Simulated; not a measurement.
Nudged elastic band run: BFH₆O₂Si

The input (input.yaml):

```yaml
crystal:
  periodic: [false, false, false]
  atoms:
    - { symbol: B, position_ang: [0.02445, -1.069688, -0.445221] }
    - { symbol: F, position_ang: [-0.52328, -2.243619, -0.127747] }
    - { symbol: O, position_ang: [1.318366, -1.004667, -0.799459] }
    - { symbol: H, position_ang: [1.753001, -1.84521, -0.787174] }
    - { symbol: O, position_ang: [-0.724563, 0.048101, -0.40859] }
    - { symbol: H, position_ang: [-1.619752, -0.107694, -0.143141] }
    - { symbol: Si, position_ang: [0.018794, 3.074356, 1.310326] }
    - { symbol: H, position_ang: [0.223477, 4.31236, 2.09113] }
    - { symbol: H, position_ang: [0.589088, 3.251973, -0.035385] }
    - { symbol: H, position_ang: [-1.431321, 2.811819, 1.21825] }
    - { symbol: H, position_ang: [0.681138, 1.956569, 2.00801] }
basis:
  gaussian: { orbitals: "6-31G*" }
hamiltonian:
  xc: hf
neb:
  order_check: false
  images: 5
  f_tol: 0.05
  max_iterations: 60
  final_atoms:
    - { symbol: B, position_ang: [-0.13736125, 0.63360303, -0.4187376] }
    - { symbol: F, position_ang: [1.01111164, -0.28617814, 2.79794778] }
    - { symbol: O, position_ang: [0.36764753, -0.50859366, 0.1578542] }
    - { symbol: H, position_ang: [0.41758472, -1.28492001, -0.38593656] }
    - { symbol: O, position_ang: [-0.54922474, 0.65498911, -1.70693627] }
    - { symbol: H, position_ang: [-0.47839819, -0.15027485, -2.20288277] }
    - { symbol: Si, position_ang: [-0.26580676, 2.33545237, 0.71957462] }
    - { symbol: H, position_ang: [1.06283341, 2.70268152, 1.24835699] }
    - { symbol: H, position_ang: [-0.77438377, 3.4559496, -0.09886722] }
    - { symbol: H, position_ang: [-1.18819214, 2.12319369, 1.8530091] }
    - { symbol: H, position_ang: [0.84358755, -0.49160265, 1.91761671] }
  initial_path:
    images:
      - { positions_ang: [[0.02445, -1.069688, -0.445221], [-0.52328, -2.243619, -0.127747], [1.318366, -1.004667, -0.799459], [1.753001, -1.84521, -0.787174], [-0.724563, 0.048101, -0.40859], [-1.619752, -0.107694, -0.143141], [0.018794, 3.074356, 1.310326], [0.223477, 4.31236, 2.09113], [0.589088, 3.251973, -0.035385], [-1.431321, 2.811819, 1.21825], [0.681138, 1.956569, 2.00801]] }
      - { positions_ang: [[0.01800935, -0.71538653, -0.2914424], [-0.35222453, -1.48715932, 0.4767447], [1.28978012, -0.67561681, -0.7588506], [1.68066162, -1.5539778, -0.7951844], [-0.88620319, 0.02422476, -0.50566337], [-1.65287805, -0.36088129, -0.2552502], [0.04405502, 2.76279707, 1.10180315], [0.36849168, 3.61094609, 2.07064738], [0.7045192, 3.13522269, -0.10160052], [-1.37149619, 2.77593708, 1.04315684], [0.46668296, 1.66819405, 1.89663841]] }
      - { positions_ang: [[0.0115687, -0.36108506, -0.1376638], [-0.18116905, -0.73069965, 1.08123641], [1.26119423, -0.34656661, -0.71824221], [1.60832224, -1.2627456, -0.8031948], [-1.04784338, 0.00034852, -0.60273673], [-1.6860041, -0.61406858, -0.36735939], [0.06931605, 2.45123815, 0.89328031], [0.51350636, 2.90953219, 2.05016477], [0.81995039, 3.01847239, -0.16781605], [-1.31167137, 2.74005516, 0.86806368], [0.25222792, 1.3798191, 1.78526682]] }
      - { positions_ang: [[0.00512805, -0.00678359, 0.0161148], [-0.01011358, 0.02576003, 1.68572811], [1.23260835, -0.01751642, -0.67763381], [1.53598286, -0.9715134, -0.8112052], [-1.20948356, -0.02352771, -0.6998101], [-1.71913015, -0.86725587, -0.47946859], [0.09457707, 2.13967922, 0.68475746], [0.65852104, 2.20811828, 2.02968215], [0.93538159, 2.90172208, -0.23403157], [-1.25184656, 2.70417325, 0.69297052], [0.03777289, 1.09144414, 1.67389522]] }
      - { positions_ang: [[-0.04236838, 0.20667861, -0.128836], [0.33029483, -0.07821936, 2.056468], [0.94428808, -0.18120883, -0.39913781], [1.16318348, -1.07598227, -0.66944898], [-0.98939729, 0.20264456, -1.03551882], [-1.30555283, -0.6282622, -1.05393998], [-0.02555087, 2.20493694, 0.69636318], [0.79329183, 2.3729727, 1.76924043], [0.3654598, 3.08646459, -0.18897679], [-1.23062842, 2.51051339, 1.07965005], [0.30637777, 0.56376188, 1.75513572]] }
      - { positions_ang: [[-0.08986481, 0.42014082, -0.2737868], [0.67070323, -0.18219875, 2.42720789], [0.65596781, -0.34490125, -0.1206418], [0.7903841, -1.18045114, -0.52769277], [-0.76931101, 0.42881683, -1.37122754], [-0.89197551, -0.38926852, -1.62841138], [-0.14567882, 2.27019465, 0.7079689], [0.92806262, 2.53782711, 1.50879871], [-0.20446199, 3.27120709, -0.143922], [-1.20941028, 2.31685354, 1.46632958], [0.57498266, 0.03607962, 1.83637622]] }
      - { positions_ang: [[-0.13736125, 0.63360303, -0.4187376], [1.01111164, -0.28617814, 2.79794778], [0.36764753, -0.50859366, 0.1578542], [0.41758472, -1.28492001, -0.38593656], [-0.54922474, 0.65498911, -1.70693627], [-0.47839819, -0.15027485, -2.20288277], [-0.26580676, 2.33545237, 0.71957462], [1.06283341, 2.70268152, 1.24835699], [-0.77438377, 3.4559496, -0.09886722], [-1.18819214, 2.12319369, 1.8530091], [0.84358755, -0.49160265, 1.91761671]] }
```

Command:

```bash
$ dft run input.yaml --threads 1 --pin off --max-ram 2048MiB --backend cpu --events-out ev --progress --plain --runs-dir out
```

Output, in part (warnings, iteration lines, the closing report on the highest movable image, with atoms numbered from 0):

```
NEB end point (image 0): max|allowed force component| = 2.963e-2 eV/Å (the criterion of neb.relax_end_points is 1.000e-2)
NEB end point (image 6): max|allowed force component| = 2.660e-2 eV/Å (the criterion of neb.relax_end_points is 1.000e-2)
NEB iter   1: max|band force component| = 5.192e1 eV/Å  barrier→ = 12.7899 eV  barrier← = 10.6196 eV  Δτ_max = 0.2000 Å  (234 SCF iters)
NEB iter   2: max|band force component| = 3.760e0 eV/Å  barrier→ = 5.8815 eV  barrier← = 3.7113 eV  Δτ_max = 0.2000 Å  (164 SCF iters)
NEB iter   3: max|band force component| = 2.945e0 eV/Å  barrier→ = 4.9549 eV  barrier← = 2.7846 eV  Δτ_max = 0.1963 Å  (153 SCF iters)
NEB iter   4: max|band force component| = 3.073e0 eV/Å  barrier→ = 4.4852 eV  barrier← = 2.3149 eV  Δτ_max = 0.1004 Å  (163 SCF iters)
NEB iter   5: max|band force component| = 2.727e0 eV/Å  barrier→ = 4.0811 eV  barrier← = 1.9109 eV  Δτ_max = 0.1003 Å  (154 SCF iters)
NEB iter   6: max|band force component| = 1.465e0 eV/Å  barrier→ = 3.7245 eV  barrier← = 1.5543 eV  Δτ_max = 0.1994 Å  (153 SCF iters)
NEB iter   7: max|band force component| = 5.683e0 eV/Å  barrier→ = 3.4951 eV  barrier← = 1.3249 eV  Δτ_max = 0.1001 Å  (154 SCF iters)
NEB iter   8: max|band force component| = 1.968e0 eV/Å  barrier→ = 3.1130 eV  barrier← = 0.9428 eV  Δτ_max = 0.2000 Å  (155 SCF iters)
NEB iter   9: max|band force component| = 9.252e-1 eV/Å  barrier→ = 2.6948 eV  barrier← = 0.5246 eV  Δτ_max = 0.2000 Å  (153 SCF iters)
NEB iter  10: max|band force component| = 1.178e0 eV/Å  barrier→ = 2.5008 eV  barrier← = 0.3305 eV  Δτ_max = 0.1001 Å  (153 SCF iters)
NEB iter  11: max|band force component| = 4.402e-1 eV/Å  barrier→ = 2.4212 eV  barrier← = 0.2510 eV  CI = image 3  Δτ_max = 0.2000 Å  (154 SCF iters)
NEB iter  12: max|band force component| = 8.181e-1 eV/Å  barrier→ = 2.4170 eV  barrier← = 0.2468 eV  CI = image 3  Δτ_max = 0.0983 Å  (153 SCF iters)
NEB iter  13: max|band force component| = 4.735e-1 eV/Å  barrier→ = 2.3905 eV  barrier← = 0.2203 eV  CI = image 3  Δτ_max = 0.1966 Å  (148 SCF iters)
NEB iter  14: max|band force component| = 4.474e-1 eV/Å  barrier→ = 2.3998 eV  barrier← = 0.2295 eV  CI = image 3  Δτ_max = 0.1971 Å  (155 SCF iters)
NEB iter  15: max|band force component| = 9.026e-1 eV/Å  barrier→ = 2.3689 eV  barrier← = 0.1987 eV  CI = image 4  Δτ_max = 0.1000 Å  (155 SCF iters)
NEB iter  16: max|band force component| = 4.018e-1 eV/Å  barrier→ = 2.3690 eV  barrier← = 0.1988 eV  CI = image 4  Δτ_max = 0.1966 Å  (158 SCF iters)
NEB iter  17: max|band force component| = 3.827e-1 eV/Å  barrier→ = 2.3705 eV  barrier← = 0.2002 eV  CI = image 4  Δτ_max = 0.1991 Å  (149 SCF iters)
NEB iter  18: max|band force component| = 4.645e-1 eV/Å  barrier→ = 2.3734 eV  barrier← = 0.2032 eV  CI = image 4  Δτ_max = 0.1018 Å  (156 SCF iters)
NEB iter  19: max|band force component| = 5.278e-1 eV/Å  barrier→ = 2.3815 eV  barrier← = 0.2113 eV  CI = image 4  Δτ_max = 0.0503 Å  (155 SCF iters)
NEB iter  20: max|band force component| = 3.743e-1 eV/Å  barrier→ = 2.3865 eV  barrier← = 0.2162 eV  CI = image 4  Δτ_max = 0.0502 Å  (152 SCF iters)
NEB iter  21: max|band force component| = 2.485e-1 eV/Å  barrier→ = 2.3896 eV  barrier← = 0.2194 eV  CI = image 4  Δτ_max = 0.1002 Å  (151 SCF iters)
NEB iter  22: max|band force component| = 2.488e-1 eV/Å  barrier→ = 2.3950 eV  barrier← = 0.2247 eV  CI = image 4  Δτ_max = 0.1000 Å  (146 SCF iters)
NEB iter  23: max|band force component| = 2.549e-1 eV/Å  barrier→ = 2.4004 eV  barrier← = 0.2302 eV  CI = image 4  Δτ_max = 0.0999 Å  (151 SCF iters)
NEB iter  24: max|band force component| = 2.484e-1 eV/Å  barrier→ = 2.4019 eV  barrier← = 0.2317 eV  CI = image 4  Δτ_max = 0.1981 Å  (152 SCF iters)
NEB iter  25: max|band force component| = 2.535e-1 eV/Å  barrier→ = 2.4023 eV  barrier← = 0.2321 eV  CI = image 4  Δτ_max = 0.1972 Å  (155 SCF iters)
NEB iter  26: max|band force component| = 3.049e-1 eV/Å  barrier→ = 2.4060 eV  barrier← = 0.2358 eV  CI = image 4  Δτ_max = 0.2000 Å  (153 SCF iters)
NEB iter  27: max|band force component| = 3.638e-1 eV/Å  barrier→ = 2.4392 eV  barrier← = 0.2689 eV  CI = image 4  Δτ_max = 0.1993 Å  (153 SCF iters)
NEB iter  28: max|band force component| = 4.573e-1 eV/Å  barrier→ = 2.4557 eV  barrier← = 0.2855 eV  CI = image 4  Δτ_max = 0.1999 Å  (154 SCF iters)
NEB iter  29: max|band force component| = 5.157e-1 eV/Å  barrier→ = 2.4954 eV  barrier← = 0.3251 eV  CI = image 4  Δτ_max = 0.2000 Å  (153 SCF iters)
NEB iter  30: max|band force component| = 5.639e-1 eV/Å  barrier→ = 2.5294 eV  barrier← = 0.3592 eV  CI = image 4  Δτ_max = 0.1997 Å  (154 SCF iters)
NEB iter  31: max|band force component| = 5.555e-1 eV/Å  barrier→ = 2.5603 eV  barrier← = 0.3901 eV  CI = image 4  Δτ_max = 0.1996 Å  (154 SCF iters)
NEB iter  32: max|band force component| = 4.784e-1 eV/Å  barrier→ = 2.5686 eV  barrier← = 0.3983 eV  CI = image 4  Δτ_max = 0.1897 Å  (155 SCF iters)
NEB iter  33: max|band force component| = 4.349e-1 eV/Å  barrier→ = 2.5477 eV  barrier← = 0.3774 eV  CI = image 4  Δτ_max = 0.2000 Å  (153 SCF iters)
NEB iter  34: max|band force component| = 3.352e-1 eV/Å  barrier→ = 2.5300 eV  barrier← = 0.3597 eV  CI = image 4  Δτ_max = 0.1613 Å  (154 SCF iters)
NEB iter  35: max|band force component| = 4.040e-1 eV/Å  barrier→ = 2.5229 eV  barrier← = 0.3526 eV  CI = image 4  Δτ_max = 0.0869 Å  (155 SCF iters)
NEB iter  36: max|band force component| = 3.423e-1 eV/Å  barrier→ = 2.5116 eV  barrier← = 0.3414 eV  CI = image 4  Δτ_max = 0.0856 Å  (157 SCF iters)
NEB iter  37: max|band force component| = 3.177e-1 eV/Å  barrier→ = 2.5020 eV  barrier← = 0.3318 eV  CI = image 4  Δτ_max = 0.0859 Å  (156 SCF iters)
NEB iter  38: max|band force component| = 2.191e-1 eV/Å  barrier→ = 2.4940 eV  barrier← = 0.3237 eV  CI = image 4  Δτ_max = 0.0857 Å  (155 SCF iters)
NEB iter  39: max|band force component| = 1.737e-1 eV/Å  barrier→ = 2.4874 eV  barrier← = 0.3172 eV  CI = image 4  Δτ_max = 0.0857 Å  (155 SCF iters)
NEB iter  40: max|band force component| = 1.590e-1 eV/Å  barrier→ = 2.4818 eV  barrier← = 0.3116 eV  CI = image 4  Δτ_max = 0.0428 Å  (149 SCF iters)
NEB iter  41: max|band force component| = 1.269e-1 eV/Å  barrier→ = 2.4794 eV  barrier← = 0.3091 eV  CI = image 4  Δτ_max = 0.0851 Å  (157 SCF iters)
NEB iter  42: max|band force component| = 7.037e-2 eV/Å  barrier→ = 2.4769 eV  barrier← = 0.3066 eV  CI = image 4  Δτ_max = 0.0852 Å  (154 SCF iters)
NEB iter  43: max|band force component| = 6.661e-2 eV/Å  barrier→ = 2.4754 eV  barrier← = 0.3051 eV  CI = image 4  Δτ_max = 0.0844 Å  (155 SCF iters)
NEB iter  44: max|band force component| = 1.008e-1 eV/Å  barrier→ = 2.4743 eV  barrier← = 0.3040 eV  CI = image 4  Δτ_max = 0.0426 Å  (157 SCF iters)
NEB iter  45: max|band force component| = 7.778e-2 eV/Å  barrier→ = 2.4732 eV  barrier← = 0.3029 eV  CI = image 4  Δτ_max = 0.0429 Å  (157 SCF iters)
NEB iter  46: max|band force component| = 7.054e-2 eV/Å  barrier→ = 2.4731 eV  barrier← = 0.3028 eV  CI = image 4  Δτ_max = 0.0425 Å  (159 SCF iters)
NEB iter  47: max|band force component| = 9.141e-2 eV/Å  barrier→ = 2.4727 eV  barrier← = 0.3025 eV  CI = image 4  Δτ_max = 0.0214 Å  (144 SCF iters)
NEB iter  48: max|band force component| = 6.505e-2 eV/Å  barrier→ = 2.4724 eV  barrier← = 0.3022 eV  CI = image 4  Δτ_max = 0.0214 Å  (149 SCF iters)
NEB iter  49: max|band force component| = 4.642e-2 eV/Å  barrier→ = 2.4721 eV  barrier← = 0.3018 eV  CI = image 4  Δτ_max = 0.0000 Å  (319 SCF iters)
Total energy: -15410.39219539 eV, -566.3214676417 hartree
Atom 0 at    -0.252304     0.502193    -0.312523 Å, force    -0.014097     0.046340    -0.005824 eV/Å
Atom 1 at     1.617632    -0.083676     2.358597 Å, force     0.003009     0.003844     0.008058 eV/Å
Atom 2 at     0.877686    -0.263958    -0.257748 Å, force    -0.021578    -0.024960    -0.011230 eV/Å
Atom 3 at     0.784351    -1.086763    -0.726282 Å, force     0.001185     0.001083     0.000196 eV/Å
Atom 4 at    -1.349490     0.017069    -0.982634 Å, force     0.040249    -0.019229     0.037922 eV/Å
Atom 5 at    -1.941114    -0.555050    -0.514094 Å, force    -0.008594    -0.002832    -0.022004 eV/Å
Atom 6 at    -0.245338     2.361027     0.556054 Å, force     0.005588    -0.000534    -0.002409 eV/Å
Atom 7 at    -1.087277     2.329970     1.772033 Å, force    -0.001537    -0.001231     0.003171 eV/Å
Atom 8 at     1.110256     2.813845     0.921341 Å, force    -0.002153    -0.000539    -0.001557 eV/Å
Atom 9 at    -0.836705     3.342691    -0.380069 Å, force    -0.000291    -0.001151     0.001796 eV/Å
Atom 10 at     1.631700    -0.193047     1.446323 Å, force    -0.001782    -0.000793    -0.008120 eV/Å
Dipole moment:    -0.303260    -0.544881    -0.441068 e Å
```

It converged. Neighbouring images differ by up to 1.8 eV, so the band resolves the path poorly. A vibrational analysis at the climbing image gives one clearly imaginary mode, 568i cm⁻¹: a first-order saddle point. The orbitals stay closed-shell, which can raise the energy where a bond breaks towards radicals; this wasn't checked here.

Final band (atoms are numbered from 1 in the order of the input):

```
image  path coordinate (Å)  energy (kJ/mol)  B1–F2 (Å)  Si7–H11 (Å)  B1–Si7 (Å)
    0                 0.00              0.0       1.33         1.47        4.50
    1                 3.34              0.4       1.33         1.48        4.17
    2                 6.68             42.9       1.34         1.49        3.15
    3                10.02            212.0       3.26         3.71        2.05
    4                13.36            238.5       3.31         3.29        2.05
    5                16.34            212.1       3.77         3.53        2.05
    6                19.33            209.4       3.54         3.26        2.05
```

Run time: 7.2 min on 1 thread of Arm Neoverse V1 (shared host), peak memory 0.17 GiB.
